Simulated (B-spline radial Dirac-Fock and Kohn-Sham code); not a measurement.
## Compton profile of Pa⁵⁶⁺

System: Pa⁵⁶⁺ in the configuration [Ar] 3d10 4s2 4p5.

Calculated with a B-spline atomic structure program, using the impulse approximation on Dirac-Fock orbitals of the configuration average with a finite nucleus. pz is in atomic units of momentum; subshell profiles are per electron, for a selection of subshells; open shells are spread over both j values by their weights.

```csv
pz,J total,J 1s1/2,J 3d5/2,J 4s1/2,J 4p3/2
0,1.259,0.00756,0.0248,0.0988,0.0670
0.45,1.257,0.00756,0.0248,0.0977,0.0670
0.66,1.254,0.00756,0.0248,0.0964,0.0670
0.96,1.247,0.00756,0.0248,0.0937,0.0670
1.4,1.233,0.00755,0.0248,0.0883,0.0668
2,1.206,0.00755,0.0248,0.0786,0.0660
3,1.141,0.00754,0.0248,0.0594,0.0625
4.4,1.020,0.00752,0.0247,0.0346,0.0517
6.4,0.8348,0.00747,0.0246,0.0163,0.0298
9.3,0.6396,0.00738,0.0235,0.0134,0.00983
14,0.4469,0.00716,0.0189,0.00660,0.00690
20,0.2573,0.00677,0.0108,0.00159,0.00260
29,0.1199,0.00604,0.00330,0.00118,0.000537
42,0.04942,0.00485,0.000520,0.000203,0.000419
61,0.01814,0.00324,4.53e-05,4.73e-05,0.000124
89,0.006304,0.00167,2.51e-06,3.64e-05,1.84e-05
130,0.002008,0.000654,< 1e-6,1.40e-05,1.93e-06
```

J(0) = 1.259. The 4p3/2 subshell gives the largest part, 18 %.

Mean momentum ⟨p⟩ by subshell (a.u.): 1s1/2 109, 2s1/2 38.8, 2p1/2 50.4, 2p3/2 40.9, 3s1/2 19.7, 3p1/2 23.4, 3p3/2 20.6, 3d3/2 24.6, 3d5/2 23.8, 4s1/2 12.1, 4p1/2 13.6, 4p3/2 12.6.
